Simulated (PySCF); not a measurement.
## NMR parameters from quadrupole coupling constants

Ge(CF3)2Cl2, C2Cl2F6Ge.
Z-matrix (Å and degrees, PBE0-D3(BJ)/def2-SVP geometry), rows numbered from 1:
```
Ge
C   1  1.9994
F   2  1.3283  1  111.40
F   2  1.3346  1  109.20  3  -119.69
F   2  1.3302  1  111.06  3   121.01
C   1  1.9996  2  111.85  3   168.16
F   6  1.3345  1  109.46  2    51.24
F   6  1.3308  1  111.27  2   -68.36
F   6  1.3286  1  110.93  2   170.82
Cl  1  2.1283  2  107.68  3    47.60
Cl  1  2.1286  2  109.73  3   -72.71
```

Computed at PBE0/pcSseg-1 (pcSseg-2 on Ge) (PySCF, non-relativistic):

```tsv
atom	environment	nucleus	spin I	Q (b)	CQ = χzz (MHz)	η
Ge1	germanium bonded to 2 C and 2 Cl	73Ge	9/2	-0.196	59.751	0.624
Cl10	chlorine bonded to Ge	35Cl	3/2	-0.0817	-52.050	0.025
```

Q: PQ = |CQ|√(1 + η²/3), νQ = 3|CQ|/[2I(2I − 1)], ν0 = |g|·7.62259 MHz/T·B with g(73Ge) = −0.19544, g(35Cl) = 0.54792: values at 11.75 T?

A: 
| atom | PQ (MHz) | νQ (MHz) | ν0 (MHz) | νQ/ν0 |
| --- | --- | --- | --- | --- |
| Ge1 | 63.52 | 2.490 | 17.50 | 0.142 |
| Cl10 | 52.06 | 26.03 | 49.07 | 0.530 |

For Ge1: PQ = 59.75 × 1.0630, νQ = 59.75 × 0.0417, ν0 = 1.4897 MHz/T × 11.75 T.

For Cl10 νQ isn't small against ν0, so the high-field expansions of solid-state NMR fail there at this field.

Solvent, lattice and vibrations would change these gradients. Isolated species at its PBE0-D3(BJ)/def2-SVP geometry, gas phase. The calculation is non-relativistic, for germanium too. A larger basis could move these couplings by a tenth or more.

The run behind these numbers computed NMR shieldings as well. On one thread, Arm Neoverse V2 (aarch64), no GPU, on a shared host, this took 64 s (with the writing of density and orbital grids) and 1.3 GiB of memory at its peak.
